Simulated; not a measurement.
All-electron atom: Cf3+ in [Rn] 5f9.

Calculated with a radial shooting solver on a logarithmic mesh with Libxc functionals: scalar-relativistic Kohn-Sham, TASK exchange with Perdew-Wang LDA correlation, spin-polarised, spherical densities, finite nucleus; open shells are filled with parallel spins first (spin-orbit coupling, left out, can overturn this in heavy ions); meta-GGA in the generalised Kohn-Sham scheme; Fermi nuclear charge, rms radius 5.84 fm (estimated from 0.836 A^(1/3) + 0.57 fm).

Energy parts (eV):
| part | energy |
|---|---|
| total | -895613.26 |
| kinetic | 1082690.95 |
| electron-nucleus | -2291757.78 |
| Hartree | 327749.18 |
| exchange-correlation | -14295.61 |

Orbitals (lengths in bohr, moments of r in powers of bohr; r(max) is where P^2 peaks):
orbital  occ.  eigenvalue (eV)       <r^4>      <r>    r(max)
1s down     1        -135679.4   1.391e-07  0.01240  0.007212
1s up       1        -135679.4   1.391e-07  0.01240  0.007212
2s up       1        -26076.00  0.00001845  0.05201   0.04370
2s down     1        -26075.98  0.00001845  0.05201   0.04370
2p up       3        -21160.34  0.00001799  0.04937   0.03806
2p down     3        -21160.31  0.00001799  0.04937   0.03806
3s up       1        -6756.278   0.0006491   0.1344    0.1243
3s down     1        -6755.297   0.0006490   0.1344    0.1243
3p up       3        -5408.612   0.0008153   0.1401    0.1286
3p down     3        -5407.561   0.0008151   0.1401    0.1286
3d up       5        -4346.158   0.0006360   0.1279    0.1055
3d down     5        -4345.319   0.0006358   0.1279    0.1055
4s up       1        -1814.485     0.01271   0.2891    0.2759
4s down     1        -1813.892     0.01271   0.2892    0.2759
4p up       3        -1373.664     0.01824   0.3141    0.2979
4p down     3        -1373.191     0.01824   0.3141    0.2979
4d up       5        -967.5001     0.02252   0.3248    0.3003
4d down     5        -966.9440     0.02249   0.3248    0.3004
4f up       7        -551.0553     0.02351   0.3158    0.2577
4f down     7        -550.0757     0.02343   0.3157    0.2579
5s up       1        -440.4338      0.2146   0.5917    0.5650
5s down     1        -437.8026      0.2127   0.5903    0.5641
5p up       3        -299.8434      0.3613   0.6695    0.6311
5p down     3        -296.2813      0.3581   0.6676    0.6297
5d up       5        -161.4575      0.7026   0.7749    0.7051
5d down     5        -157.0161      0.7013   0.7730    0.7026
6s up       1         -89.4036       4.904    1.288     1.184
6s down     1         -85.5869       5.234    1.305     1.191
6p up       3         -54.2710       11.01    1.569     1.417
6p down     3         -51.5522       12.09    1.602     1.435
5f up       7         -34.4105       4.083    1.101    0.8626
5f down     2         -29.7012       4.866    1.129    0.8597

The highest occupied level is 5f down at -29.701 eV. For comparison, the ionisation energy in NIST's Atomic Spectra Database is 37.7 eV (semi-empirical). In exact Kohn-Sham theory the highest level is minus the ionisation energy, but local and semilocal functionals leave it too shallow, through self-interaction and a potential that decays too fast; potentials with the right tail come closer. Spin moment in Bohr magnetons: 5. The electron density at the nucleus is 1.156e+07 e/bohr^3 (large components only). Summed over all electrons, <r^2> = 48.60 bohr^2, which gives a Langevin (diamagnetic) susceptibility term of -38.5 x 10^-6 cm^3/mol. The spin density at the nucleus is -15.3 e/bohr^3 (1s 0.2, 2s -3.4, 3s -32.7, 4s 33.6, 5s -109.1, 6s 96.2). The density falls to 0.001 e/bohr^3 at r = 3.31 bohr.

Empty levels of this run are not shown, since the potential may be unsettled where no density lies.

Run time: the run behind this needed 0.33 s on one thread (processor not recorded).
